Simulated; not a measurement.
Results of a calculation; reference values are marked as such.
Species: neutral rutherfordium. Configuration: [Rn] 5f14 6d1 7s2 7p1 (not the ground configuration).

Level of theory: Dirac Kohn-Sham, LDA (Slater exchange, Perdew-Zunger correlation), spin-unpolarised, spherical densities, finite nucleus; open shells are shared between the two j in proportion to 2j + 1; Fermi nuclear charge, rms radius 5.95 fm (estimated from 0.836 A^(1/3) + 0.57 fm) (a radial shooting solver on a logarithmic mesh with Libxc functionals).

Energy parts (hartree):
part                        energy
total                  -38694.3692
kinetic                 51307.8431
electron-nucleus      -103555.5925
Hartree                 14140.2495
exchange-correlation     -586.8693

Orbitals (lengths in bohr, moments of r in powers of bohr; r(90%) holds 90 % of the orbital's charge):
| orbital | occ. | eigenvalue (hartree) | r(90%) | <r^4> |
|---|---|---|---|---|
| 1s1/2 | 2 | -5770.103 | 0.0212 | 9.915e-08 |
| 2s1/2 | 2 | -1132.159 | 0.0741 | 0.00001252 |
| 2p1/2 | 2 | -1099.074 | 0.0632 | 6.801e-06 |
| 2p3/2 | 4 | -835.0675 | 0.0792 | 0.00001647 |
| 3s1/2 | 2 | -296.6111 | 0.180 | 0.0004461 |
| 3p1/2 | 2 | -280.8542 | 0.172 | 0.0003668 |
| 3p3/2 | 4 | -218.1198 | 0.202 | 0.0006952 |
| 3d3/2 | 4 | -193.2713 | 0.179 | 0.0004256 |
| 3d5/2 | 6 | -181.6075 | 0.187 | 0.0005053 |
| 4s1/2 | 2 | -80.83899 | 0.375 | 0.008565 |
| 4p1/2 | 2 | -73.35683 | 0.374 | 0.008408 |
| 4p3/2 | 4 | -56.02095 | 0.430 | 0.01473 |
| 4d3/2 | 4 | -44.23036 | 0.429 | 0.01441 |
| 4d5/2 | 6 | -41.23000 | 0.445 | 0.01663 |
| 4f5/2 | 6 | -25.68167 | 0.433 | 0.01471 |
| 4f7/2 | 8 | -24.82887 | 0.440 | 0.01573 |
| 5s1/2 | 2 | -19.22791 | 0.741 | 0.1335 |
| 5p1/2 | 2 | -16.03838 | 0.765 | 0.1508 |
| 5p3/2 | 4 | -11.36335 | 0.884 | 0.2690 |
| 5d3/2 | 4 | -6.69955 | 0.976 | 0.3954 |
| 5d5/2 | 6 | -6.01720 | 1.02 | 0.4664 |
| 5f5/2 | 6 | -0.79671 | 1.46 | 2.156 |
| 5f7/2 | 8 | -0.68665 | 1.51 | 2.531 |
| 6s1/2 | 2 | -2.92523 | 1.62 | 3.073 |
| 6p1/2 | 2 | -1.92974 | 1.81 | 4.723 |
| 6p3/2 | 4 | -1.17214 | 2.22 | 10.70 |
| 6d3/2 | 0.4 | -0.18038 | 3.84 | 99.00 |
| 6d5/2 | 0.6 | -0.14165 | 4.24 | 147.1 |
| 7s1/2 | 2 | -0.27535 | 4.60 | 193.3 |
| 7p1/2 | 0.333333 | -0.11734 | 6.17 | 624.0 |
| 7p3/2 | 0.666667 | -0.06801 | 7.87 | 1649 |

The highest occupied level is 7p3/2 at -1.851 eV. The density falls to 0.001 e/bohr^3 at r = 5.20 bohr. Summed over all electrons, <r^2> = 101.6 bohr^2, which gives a Langevin (diamagnetic) susceptibility term of -80.4 x 10^-6 cm^3/mol.

The run behind this needed 0.34 s on one thread of Arm Neoverse N1. The host was shared with other jobs.
